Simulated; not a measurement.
The numbers below are computed, except where a source is named.
Ag II, 46 electrons, occupied as [Kr] 4d10.

Level of theory: scalar-relativistic Kohn-Sham, PBE, spin-polarised, spherical densities, finite nucleus; Fermi nuclear charge, rms radius 4.5454 fm (a radial shooting solver on a logarithmic mesh with Libxc functionals).

Energy parts (eV):
| part | energy |
|---|---|
| total | -144645.937 |
| kinetic | 150264.858 |
| electron-nucleus | -349261.569 |
| Hartree | 58402.924 |
| exchange-correlation | -4052.150 |

Orbitals (lengths in bohr, moments of r in powers of bohr):
orbital  occ.  eigenvalue (eV)     <r^2>
1s          2        -25337.38  0.001308
2s          2        -3737.471   0.02146
2p          6        -3353.313   0.01691
3s          2        -691.8121    0.1554
3p          6        -565.6157    0.1569
3d         10        -366.5899    0.1425
4s          2        -103.2715    0.9443
4p          6         -66.8242     1.151
4d         10         -15.6388     2.359

The highest occupied level is 4d at -15.639 eV. The electron density at the nucleus is 1.494e+05 e/bohr^3 (large components only). The density falls to 0.001 e/bohr^3 at r = 3.59 bohr.

Timing: the calculation behind this needed 0.19 s of wall time on one thread (processor not recorded).
